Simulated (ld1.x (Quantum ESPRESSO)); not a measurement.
## Plane-wave convergence, PAW potential for Cm

| Item | Value |
| --- | --- |
| Element | curium (Cm) |
| Generator | ld1.x (Quantum ESPRESSO) 7.5 |
| Type | PAW |
| Functional | PBEsol |
| Relativity | scalar-relativistic |
| Frozen core | [Xe] 4f14 5d10 |
| Valence charge | 18 |
| Reference configuration | 5f7 6s2 6p6 6d1.5 7s1.5 7p0 |
| Partial waves | 6s (bound): rcut 1.70, rcutus 1.75 bohr; 7s (bound): rcut 1.70, rcutus 1.75 bohr; 6p (bound): rcut 2.80, rcutus 2.95 bohr; 7p (bound, empty): rcut 2.80, rcutus 2.95 bohr; 6d (bound): rcut 3.45, rcutus 4.25 bohr; 6d channel at 1.2 Ry: rcut 3.45, rcutus 4.25 bohr; 5f (bound): rcut 0.70, rcutus 0.90 bohr; 5f channel at 0.4 Ry: rcut 0.70, rcutus 0.90 bohr |
| Local potential | all-electron potential smoothed inside 3.95 bohr (lloc = -1) |
| Core correction | Bessel-smoothed model core inside 0.60 bohr |
| Augmentation charge | BESSEL, radius 0.75 bohr |

The pseudo-atom Hamiltonian at the reference potential is diagonalised in spherical Bessel functions j_l(qr) that vanish at 20 bohr, with q² up to the cutoff. All-electron valence levels (Ry): 6s -4.0930, 7s -0.3245, 6p -1.8810, 7p -0.0767, 6d -0.1341, 5f -0.4709.

Task: How do the lowest levels (Ry) of each channel move with the cutoff, and are there ghosts?

Result:

```csv
cutoff (Ry),s #1,s #2,s #3,p #1,p #2,d #1,f #1,f #2,Σ f·Δε (mRy)
8,-3.9833,-0.3189,-0.0013,-1.8787,-0.0557,-0.1341,0.0946,0.2079,4201.7
18,-4.0924,-0.3244,-0.0019,-1.8809,-0.0763,-0.1341,0.0946,0.2075,3961.3
35,-4.0929,-0.3245,-0.0019,-1.8810,-0.0766,-0.1341,0.0945,0.2069,3959.8
55,-4.0930,-0.3245,-0.0019,-1.8810,-0.0766,-0.1341,0.0944,0.2039,3958.6
90,-4.0930,-0.3245,-0.0019,-1.8810,-0.0766,-0.1341,-0.2332,0.0949,1665.2
140,-4.0930,-0.3245,-0.0019,-1.8810,-0.0766,-0.1341,-0.4586,0.0948,87.8
230,-4.0930,-0.3245,-0.0019,-1.8810,-0.0766,-0.1341,-0.4704,0.0948,4.8
400,-4.0930,-0.3245,-0.0019,-1.8810,-0.0766,-0.1341,-0.4711,0.0948,0.0
```

Result: no extra level below or beside the all-electron valence levels (s, p, d, f tested); 10 mRy is reached at 180 Ry and 1 mRy at 300 Ry.

Test run stopped at test 1 of 7 (negative rho).

Time and hardware: the run behind this took 2.1 s of wall time on one thread (processor not recorded).
